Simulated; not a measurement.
Q: The mean radii <r> (bohr) of the occupied orbitals of an atom or ion are listed with their occupations. All-electron calculation, Dirac Kohn-Sham, BLYP, spin-unpolarised, spherical densities, point nucleus. Program: a radial shooting solver on a logarithmic mesh with Libxc functionals.

| orbital | occ. | <r> |
|---|---|---|
| 1s1/2 | 2 | 0.01008 |
| 2s1/2 | 2 | 0.04144 |
| 2p1/2 | 2 | 0.03247 |
| 2p3/2 | 4 | 0.04556 |
| 3s1/2 | 2 | 0.1098 |
| 3p1/2 | 2 | 0.1020 |
| 3p3/2 | 4 | 0.1253 |
| 3d3/2 | 4 | 0.1069 |
| 3d5/2 | 6 | 0.1133 |
| 4s1/2 | 2 | 0.2359 |
| 4p1/2 | 2 | 0.2322 |
| 4p3/2 | 4 | 0.2751 |
| 4d3/2 | 4 | 0.2667 |
| 4d5/2 | 6 | 0.2782 |
| 4f5/2 | 6 | 0.2577 |
| 4f7/2 | 8 | 0.2631 |
| 5s1/2 | 2 | 0.4689 |
| 5p1/2 | 2 | 0.4786 |
| 5p3/2 | 4 | 0.5641 |
| 5d3/2 | 4 | 0.5998 |
| 5d5/2 | 6 | 0.6259 |
| 6s1/2 | 2 | 0.9740 |
| 6p1/2 | 2 | 1.051 |
| 5f5/2 | 6 | 0.7453 |
| 5f7/2 | 8 | 0.7641 |
| 6p3/2 | 4 | 1.299 |
| 7s1/2 | 1 | 2.651 |
| 6d3/2 | 3.6 | 1.843 |
| 6d5/2 | 5.4 | 2.042 |

Name the element and its charge. Open shells, if any, are shared by 2j + 1.

A: Z = 110, darmstadtium, charge 0: Ds in [Rn] 5f14 6d9 7s1. The 1s radius gives Z: for a bare nucleus <r> = (2 gamma + 1)/(2Z) with gamma = sqrt(1 - (Z/c)^2), 0.009967 bohr for Z = 110, and screening makes it slightly larger (0.01008 here). The occupations add up to 110, and the charge is Z minus that.

The calculation behind this took 0.31 s (wall time) on one thread (processor not recorded).
